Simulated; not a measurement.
Reaction (formal exchange of groups at the Si–O bond): `[OH][Cd][O][SiH3]` + `C=NC(=C)F` → `C=N/C(F)=C/[SiH3]` + `[OH][Cd][OH]`

Program: an electronic-structure code. Geometries: PBE0-D4/def2-TZVP. ΔE: electronic, gas phase. CCSD(T)/CBS is the MP2 limit (def2-TZVPP, def2-QZVPP) plus CCSD(T) − MP2 in def2-TZVPP, frozen cores. def2 core potentials past Kr. For Cd outer-core shells are correlated without core-valence functions, which leaves a few kJ/mol of doubt a bond. One conformer a species, not always the lowest.

`[OH][Cd][O][SiH3]`:

```xyz
8

O     0.530    3.394    0.418
Cd    0.007    1.513    0.447
O    -0.696   -0.306    0.531
Si   -0.401   -1.684   -0.277
H     1.480    3.511    0.498
H    -0.708   -1.557   -1.733
H     1.032   -2.098   -0.172
H    -1.244   -2.772    0.287
```

`C=NC(=C)F`:

Cartesian coordinates in Å:
```
C -0.199 -1.550 -0.848
N 0.173 -0.843 0.137
C -0.013 0.518 0.114
C 0.348 1.323 1.104
F -0.596 1.035 -0.987
H -0.038 -2.624 -0.798
H -0.671 -1.141 -1.743
H 0.813 0.893 1.978
H 0.183 2.389 1.044
```

`C=N/C(F)=C/[SiH3]`:

```xyz
12

C     0.427    2.573   -0.941
N     0.091    1.840    0.038
C     0.059    0.474   -0.107
F     0.400   -0.008   -1.323
C    -0.279   -0.379    0.856
Si   -0.315   -2.225    0.635
H     0.702    2.186   -1.923
H     0.442    3.651   -0.793
H    -0.539    0.085    1.800
H     1.031   -2.744    0.281
H    -1.268   -2.613   -0.437
H    -0.749   -2.840    1.915
```

`[OH][Cd][OH]`:

Cartesian coordinates in Å:
```
O 1.921 0.431 -0.133
Cd 0.046 -0.045 0.166
O -1.782 -0.567 0.630
H 2.248 0.116 -0.978
H -2.434 0.065 0.316
```

| species | CCSD(T)/CBS(def2) energy (Eh) |
| --- | --- |
| `[OH][Cd][O][SiH3]` | -609.59049 |
| `C=NC(=C)F` | -271.00035 |
| `C=N/C(F)=C/[SiH3]` | -561.28201 |
| `[OH][Cd][OH]` | -319.27020 |

Question: Work out ΔE.

Answer: ΔE = (-561.28201) + (-319.27020) − (-609.59049) − (-271.00035) = 0.03863 Eh = +24.2 kcal/mol.

Largest T1 diagnostic among the species: 0.017.

From PBE to PBE0 (25 % exact exchange), in def2-TZVPP and without D4, ΔE moves by +2.2 kcal/mol. In def2-TZVPP, CCSD(T) changes the Hartree–Fock value by −5.9 kcal/mol (the triples alone add −0.9 kcal/mol) and MP2 changes it by −6.0 kcal/mol.

Wall-clock times of runs on species here (5 to 12 atoms): PBE0-D4/def2-TZVPP single point (4 runs), 0.5 to 4.5 s each; MP2/def2-QZVPP single point (4 runs), 1.9 to 32 s each; PBE0-D4/def2-TZVP relaxation (4 runs), 12 to 83 s each; PBE0-D4/def2-TZVP vibrational analysis (3 runs), 11 s to 3.1 min each; CCSD(T)/def2-TZVPP single point (4 runs), 11 s to 5.1 min each. They ran on 2 to 4 threads of various AMD EPYC, Arm Neoverse and Intel Xeon processors. The hosts were shared, and the program was a development build.
